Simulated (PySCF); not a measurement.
CH2NO, charge +1, singlet, geometry from GFN2-xTB. Base run: PySCF with TPSS/pcseg-1.

Geometry (Å):
```xyz
5

N     -1.1012     0.0199    -0.0509
C      0.1467    -0.0026     0.0068
O      1.2646    -0.0228     0.0584
H     -1.6311     0.8962    -0.0277
H     -1.6579    -0.8368    -0.1243
```
Charge +1, spin multiplicity 1.
All else is at PySCF's defaults.
Base energy -168.95954 Eh.

Each row names what was changed in the base input (with any setting that the change needs).

```json
[
 {"change": "base", "ΔE vs base (µEh)": "0.0", "grid points": "61720"},
 {"change": "grids.level = 4", "ΔE vs base (µEh)": "0.0", "grid points": "116160"},
 {"change": "grids.radi_method = delley", "ΔE vs base (µEh)": "-0.1", "grid points": "65864"},
 {"change": "grids.level = 5", "ΔE vs base (µEh)": "-0.1", "grid points": "175152"},
 {"change": "grids.radi_method = gauss_chebyshev", "ΔE vs base (µEh)": "0.5", "grid points": "60464"},
 {"change": "grids.atom_grid = (50, 194)", "ΔE vs base (µEh)": "1.4", "grid points": "32672"},
 {"change": "grids.becke_scheme = stratmann", "ΔE vs base (µEh)": "-0.8", "grid points": "61720"},
 {"change": "grids.level = 1", "ΔE vs base (µEh)": "22.6", "grid points": "20424"},
 {"change": "small_rho_cutoff = 0", "ΔE vs base (µEh)": "0.0", "grid points": "61720"},
 {"change": "grids.prune = dft.gen_grid.treutler_prune", "ΔE vs base (µEh)": "-0.1", "grid points": "53728"},
 {"change": "grids.atom_grid = (30, 110)", "ΔE vs base (µEh)": "224", "grid points": "12288"}
]
```
